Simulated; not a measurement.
The gradient vanishes at this geometry of [F3Si]+ (point group D3h).

```xyz
4

F      1.5171    -0.0120     0.0318
Si     0.0001     0.0000     0.0000
F     -0.7479     1.3200    -0.0198
F     -0.7691    -1.3079    -0.0120
```
Charge +1, spin multiplicity 1.

Minimum or saddle, according to PBE0/def2-TZVP, unrestricted?

Minimum. Harmonic wavenumbers (cm⁻¹): 308, 309, 349, 864, 1204, 1204. No other multiplicity that converged ends lower. At this point <S²> = 0.00.
